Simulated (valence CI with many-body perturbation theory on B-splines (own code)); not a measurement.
## Lv³⁴⁺: electric-dipole lines

Method: relativistic CI+MBPT: four valence electrons over a frozen Dirac-Fock core [Xe] 4f14 5d10, a basis of 7 s, 7 p, 7 d, 7 f, 4 g, 2 h functions for each j, with the one-electron correlation potential Σ1 (screened to all orders), the two-electron term Σ2, the three-electron term Σ3, Breit, model QED; selected single and double excitations, second order for the rest, scaled by the run's own slope (own B-spline code, finite nucleus).

The last digits are not significant, and no measured levels were compared; by estimate large intervals hold to a few tenths of a per cent, small ones and those within an open d or f shell to about a per cent. The start configuration was taken from a lighter ion of the sequence.

Lines 201 to 250 of 563 in falling wavelength, among levels below 60.717 eV, chosen from the strongest by gf and those to the six lowest levels. Wavelengths and rates use the calculated energies. Electric multipoles are in the length gauge, E1 and E2 with the static RPA response of the core. Weak lines are less certain than strong ones. Lines between different terms over intervals too small for the method are left out, as are lines whose strength nearly cancels. The highest levels of a list are the least certain.

Levels are named by their leading jj configuration (3d3/2^4 stands for four electrons in 3d with j = 3/2), which in mixed levels can hold well under half, so a name can repeat and another be missing. Letters in brackets count levels of one name in rising energy.

```csv
λ vac (nm),Upper,Lower,A (s⁻¹),S (a.u.)
64.03,(5f5/2^2 5f7/2 6s) J=5 [c],(5f5/2^3 5f7/2) J=4 [b],1.68e+05,2.40e-04
63.64,(5f5/2^3 6s) J=5,(5f5/2^4) J=4,7.25e+03,1.01e-05
63.45,(5f5/2 5f7/2^2 6s) J=6 [c],(5f5/2^2 5f7/2^2) J=6 [c],5.49e+04,9.01e-05
63.21,(5f5/2^2 5f7/2 6s) J=3 [d],(5f5/2^3 5f7/2) J=4 [b],2.21e+05,1.93e-04
62.84,(5f5/2 5f7/2^2 6s) J=5 [a],(5f5/2^2 5f7/2^2) J=5 [a],1.34e+05,1.80e-04
62.81,(5f5/2 5f7/2^2 6s) J=5 [d],(5f5/2^2 5f7/2^2) J=6 [d],4.14e+04,5.57e-05
62.78,(5f5/2^2 5f7/2 6s) J=5 [a],(5f5/2^3 5f7/2) J=5 [a],7.47e+02,1.00e-06
62.71,(5f5/2 5f7/2^2 6s) J=5 [d],(5f5/2^2 5f7/2^2) J=5 [c],4.70e+04,6.30e-05
62.70,(5f7/2^3 6s) J=5 [b],(5f5/2 5f7/2^3) J=6 [b],1.58e+05,2.12e-04
62.70,(5f5/2 5f7/2^2 6s) J=1 [a],(5f5/2^2 5f7/2^2) J=2 [c],1.84e+05,6.72e-05
62.64,(5f7/2^3 6s) J=6,(5f5/2^2 5f7/2^2) J=6 [f],1.00e+05,1.58e-04
62.64,(5f5/2 5f7/2^2 6s) J=3 [f],(5f5/2 5f7/2^3) J=2 [a],2.17e+05,1.84e-04
62.62,(5f5/2^2 5f7/2 6s) J=4 [a],(5f5/2^3 5f7/2) J=4 [a],1.08e+04,1.18e-05
62.61,(5f5/2 5f7/2^2 6s) J=9,(5f5/2^2 5f7/2^2) J=10,3.23e+04,7.44e-05
62.51,(5f5/2^3 6s) J=2 [a],(5f5/2^4) J=2,6.01e+05,3.62e-04
62.44,(5f5/2 5f7/2^2 6s) J=5 [b],(5f5/2^2 5f7/2^2) J=4 [b],5.22e+04,6.90e-05
62.32,(5f5/2 5f7/2^2 6s) J=4 [e],(5f5/2^2 5f7/2^2) J=5 [e],9.19e+04,9.88e-05
62.29,(5f5/2 5f7/2^2 6s) J=4 [e],(5f5/2^2 5f7/2^2) J=3 [e],2.10e+05,2.25e-04
62.20,(5f5/2 5f7/2^2 6s) J=2 [e],(5f5/2 5f7/2^3) J=2 [a],1.07e+05,6.38e-05
61.88,(5f7/2^3 6s) J=5 [a],(5f5/2 5f7/2^3) J=5 [a],7.52e+04,9.67e-05
61.86,(5f5/2 5f7/2^2 6s) J=2 [d],(5f5/2^2 5f7/2^2) J=3 [c],1.18e+05,6.92e-05
61.79,(5f5/2 5f7/2^2 6s) J=5 [c],(5f5/2^2 5f7/2^2) J=6 [b],1.49e+05,1.91e-04
61.72,(5f5/2 5f7/2^2 6s) J=3 [b],(5f5/2^2 5f7/2^2) J=4 [c],5.80e+04,4.71e-05
61.70,(5f5/2 5f7/2^2 6s) J=6 [d],(5f5/2^2 5f7/2^2) J=5 [c],4.45e+04,6.71e-05
61.58,(5f5/2 5f7/2^2 6s) J=4 [a],(5f5/2^2 5f7/2^2) J=5 [a],6.87e+04,7.12e-05
61.10,(5f5/2^2 5f7/2 6s) J=7 [a],(5f5/2^3 5f7/2) J=6 [a],3.44e+04,5.82e-05
61.04,(5f5/2^2 5f7/2 6s) J=1 [a],(5f5/2^3 5f7/2) J=2 [a],2.51e+05,8.44e-05
61.03,(5f5/2^2 6s^2) J=2,(5f5/2^3 6s) J=3,1.38e+05,7.73e-05
61.01,(5f5/2 5f7/2^2 6s) J=7 [c],(5f5/2^2 5f7/2^2) J=6 [c],1.22e+05,2.06e-04
60.69,(5f5/2^2 5f7/2 6s) J=6 [b],(5f5/2^3 5f7/2) J=7,3.38e+04,4.84e-05
60.46,(5f5/2 5f7/2^2 6s) J=8 [a],(5f5/2^2 5f7/2^2) J=8 [a],2.89e+04,5.35e-05
60.46,(5f5/2^2 5f7/2 6s) J=3 [a],(5f5/2^3 5f7/2) J=4 [a],4.78e+04,3.65e-05
60.29,(5f5/2^2 5f7/2 6s) J=3 [b],(5f5/2^3 5f7/2) J=3 [b],2.16e+05,1.63e-04
60.12,(5f5/2 5f7/2^2 6s) J=7 [c],(5f5/2^2 5f7/2^2) J=7 [b],5.30e+04,8.52e-05
60.08,(5f5/2^2 5f7/2 6s) J=5 [b],(5f5/2^3 5f7/2) J=4 [a],2.73e+04,3.22e-05
59.89,(5f5/2 5f7/2^2 6s) J=6 [b],(5f5/2^2 5f7/2^2) J=5 [a],6.18e+04,8.52e-05
59.80,(5f5/2 5f7/2^2 6s) J=6 [c],(5f5/2^2 5f7/2^2) J=5 [b],6.72e+04,9.21e-05
59.77,(5f5/2^2 5f7/2 6s) J=2 [b],(5f5/2^3 5f7/2) J=3 [a],2.45e+05,1.29e-04
59.76,(5f5/2^2 5f7/2 6s) J=6 [c],(5f5/2^3 5f7/2) J=5 [b],4.58e+05,6.27e-04
59.67,(5f5/2 5f7/2^2 6s) J=5 [c],(5f5/2^2 5f7/2^2) J=4 [b],2.44e+05,2.82e-04
59.64,(5f5/2 5f7/2 6s^2) J=3,(5f5/2^2 5f7/2 6s) J=2 [c],1.36e+05,9.95e-05
59.57,(5f5/2^2 5f7/2 6s) J=5 [d],(5f5/2^3 5f7/2) J=4 [b],7.45e+05,8.55e-04
59.47,(5f5/2^2 5f7/2 6s) J=5 [c],(5f5/2^3 5f7/2) J=5 [b],2.53e+05,2.89e-04
59.31,(5f5/2 5f7/2^2 6s) J=4 [f],(5f5/2^2 5f7/2^2) J=5 [e],2.55e+05,2.36e-04
59.28,(5f5/2 5f7/2^2 6s) J=4 [f],(5f5/2^2 5f7/2^2) J=3 [e],2.95e+05,2.73e-04
59.13,(5f5/2^2 5f7/2 6s) J=4 [c],(5f5/2^3 5f7/2) J=3 [b],1.90e+05,1.74e-04
59.08,(5f5/2^2 5f7/2 6s) J=3 [b],(5f5/2^3 5f7/2) J=3 [a],7.98e+04,5.68e-05
58.66,(5f7/2^3 6s) J=6,(5f5/2 5f7/2^3) J=5 [a],7.71e+04,9.98e-05
58.52,(5f5/2^2 5f7/2 6s) J=2 [c],(5f5/2^3 5f7/2) J=2 [b],1.11e+05,5.49e-05
58.35,(5f5/2 5f7/2^2 6s) J=3 [e],(5f5/2^2 5f7/2^2) J=3 [e],3.70e+05,2.54e-04
```

Time and hardware: the calculation behind this took 3.5 min on one thread of Intel Xeon at 2.3 GHz. The host was shared with other jobs, which can slow a run.
